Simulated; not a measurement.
The numbers below are computed, except where a source is named.
Kinetic energies: the exact non-interacting value of the Kohn-Sham orbitals and orbital-free approximations, in hartree. Species: As [Ar] 3d10 4s2 4p3; Og [Rn] 5f14 6d10 7s2 7p6. Code: a radial shooting solver on a logarithmic mesh with Libxc functionals. Model: non-relativistic Kohn-Sham, LDA (Slater exchange, Perdew-Wang correlation), spin-polarised, spherical densities, point nucleus. Every spin shell is full or empty, so the densities are truly spherical. Functionals are evaluated on that one density, not self-consistently.

\begin{tabular}{lrr}
functional & As & Og \\ \hline
exact & 2230.50 & 46306.8 \\
Thomas-Fermi & 2094.6 & 44418 \\
von Weizsacker & 1063.7 & 14373 \\
TF + vW & 3158.2 & 58791 \\
TF + vW/5 & 2307.3 & 47293 \\
Perdew 92 & 2213.0 & 46018 \\
Thakkar & 2219.0 & 45893 \\
Pearson & 2204.4 & 45962 \\
Ernzerhof & 2220.8 & 46094 \\
\end{tabular}

Of two timed runs behind this, the shorter needed 0.28 s of wall time and the longer 0.53 s, on one thread (processor not recorded).
